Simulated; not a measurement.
C₂₃⁺, relaxed as a doublet with UKS PBE-D4/def2-SVP, starting from the GFN2-xTB geometry. Force threshold 0.03 eV/Å.

The gap within one spin of the charge 1 doublet nearly closes, so an electron or hole may be smeared out by delocalisation error. Another isomer (doublet) lies 2.08 eV lower at PBE0-D4/def2-TZVP; other spin states weren't run for this one.

Start:

| atom | x (Å) | y (Å) | z (Å) |
| --- | --- | --- | --- |
| C1 | -10.339 | 3.147 | -8.920 |
| C2 | 9.743 | -3.207 | 9.540 |
| C3 | -0.735 | 0.327 | -1.020 |
| C4 | -5.476 | 1.801 | -5.004 |
| C5 | -2.604 | 0.932 | -2.642 |
| C6 | -9.366 | 2.921 | -8.123 |
| C7 | 4.661 | -1.508 | 4.068 |
| C8 | -4.512 | 1.516 | -4.226 |
| C9 | 2.003 | -0.593 | 1.479 |
| C10 | 5.526 | -1.805 | 4.952 |
| C11 | 7.228 | -2.392 | 6.756 |
| C12 | 6.382 | -2.101 | 5.849 |
| C13 | -8.385 | 2.648 | -7.331 |
| C14 | 3.784 | -1.206 | 3.193 |
| C15 | -7.417 | 2.365 | -6.557 |
| C16 | 2.899 | -0.900 | 2.333 |
| C17 | -3.552 | 1.228 | -3.438 |
| C18 | -6.446 | 2.084 | -5.781 |
| C19 | 8.069 | -2.673 | 7.666 |
| C20 | -1.665 | 0.632 | -1.834 |
| C21 | 8.916 | -2.953 | 8.599 |
| C22 | 0.187 | 0.021 | -0.197 |
| C23 | 1.100 | -0.285 | 0.638 |

```json
{"step": "1", "energy (eV)": "-23775.0569", "largest force component (eV/Å)": "2.350", "SCF passes": "264"}
{"step": "2", "energy (eV)": "-23775.3952", "largest force component (eV/Å)": "0.559", "SCF passes": "116"}
{"step": "3", "energy (eV)": "-23775.4075", "largest force component (eV/Å)": "0.053", "SCF passes": "113"}
{"step": "4", "energy (eV)": "-23775.4078", "largest force component (eV/Å)": "0.016", "SCF passes": "98"}
{"step": "5", "energy (eV)": "-23775.4083", "largest force component (eV/Å)": "0.058", "SCF passes": "113"}
{"step": "6", "energy (eV)": "-23775.4087", "largest force component (eV/Å)": "0.072", "SCF passes": "107"}
{"step": "7", "energy (eV)": "-23775.4092", "largest force component (eV/Å)": "0.077", "SCF passes": "132"}
{"step": "8", "energy (eV)": "-23775.4096", "largest force component (eV/Å)": "0.068", "SCF passes": "173"}
{"step": "9", "energy (eV)": "-23775.4099", "largest force component (eV/Å)": "0.039", "SCF passes": "121"}
{"step": "10", "energy (eV)": "-23775.4101", "largest force component (eV/Å)": "0.013", "SCF passes": "172"}
{"step": "11", "energy (eV)": "-23775.4101", "largest force component (eV/Å)": "0.009", "SCF passes": "122"}
```

Force components are those of the run's own axes.

End:

```xyz
23

C   -10.2900    3.3260   -9.2704
C    10.1964   -3.3321    9.3714
C    -0.8969    0.2989   -0.8829
C    -5.5647    1.7876   -5.0922
C    -2.7586    0.8916   -2.5758
C    -9.3313    3.0019   -8.4291
C     4.6521   -1.4857    4.2326
C    -4.6289    1.4880   -4.2574
C     1.8819   -0.5880    1.6704
C     5.5714   -1.7873    5.0849
C     7.4125   -2.3971    6.7931
C     6.4939   -2.0923    5.9404
C    -8.3854    2.6970   -7.5921
C     3.7281   -1.1844    3.3770
C    -7.4442    2.3928   -6.7599
C     2.8068   -0.8859    2.5249
C    -3.6908    1.1886   -3.4166
C    -6.5058    2.0899   -5.9281
C     8.3329   -2.7038    7.6474
C    -1.8258    0.5947   -1.7297
C     9.2576   -3.0120    8.5065
C     0.0313    0.0035   -0.0331
C     0.9577   -0.2920    0.8186
```

By distances, no bond broke or formed. The bond that changes most is C1–C6, from 1.28 to 1.32 Å (atoms count from 1).

The force fell under the threshold at step 4, but the optimiser went on and released 0.002 eV more. No frequencies were taken in this run, so the end may be a saddle point.

Hardware: 2 threads of AMD EPYC 7R13 on a shared host and a share (18 GiB) of an NVIDIA H100 80GB HBM3. Wall time 3 min, peak host memory 1.2 GiB.
